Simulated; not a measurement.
Total energies of B4C⁺ (the lowest doublet isomer of a short search) from the program at PBE-D4/def2-TZVP, gas phase (1 Eh = 27.2114 eV = 2625.5 kJ/mol). The reference geometry is relaxed at PBE0-D4/def2-SVP.

Cartesian coordinates in Å:
```
B -1.025 0.715 0.946
B 1.091 -0.393 -0.277
B 0.001 -0.706 -1.400
B 0.535 0.378 0.996
C -0.601 0.005 -0.266
```

```json
{"state": "charge 1 doublet", "geometry": "reference", "energy (Eh)": "-136.75437"}
{"state": "charge 0 triplet", "geometry": "reference", "energy (Eh)": "-137.04358"}
{"state": "charge 1 quartet", "geometry": "relaxed at PBE0-D4/def2-SVP", "energy (Eh)": "-136.67938"}
```

Problem. Work out the vertical electron affinity, to the triplet.

Solution. E(charge 1 doublet) − E(charge 0 triplet) = -136.75437 − (-137.04358) = 0.28921 Eh = 7.87 eV.

Problem. Which of the charge 1 states is lowest, and how far above it are the others?

Solution. The doublet. quartet: -136.67938 − (-136.75437) = 0.07499 Eh = 196.9 kJ/mol.

At PBE-D4/def2-TZVP the charge 1 doublet is spin-contaminated (final ⟨S²⟩ up to 0.84, 0.75 for a pure state). 

The structure comes from a short search, and lower isomers may exist.

Timing: 3 timed runs behind this (PBE-D4/def2-TZVP single point; inputs of 5 atoms) took 1.6 to 2.6 s of wall time each, on 4 threads of Arm Neoverse V2. Launch command: `dft run in.yaml --threads 4 --pin off --events-out ev --progress --plain --max-ram 3916MiB`. The hosts were shared with other jobs. The program was a development build.
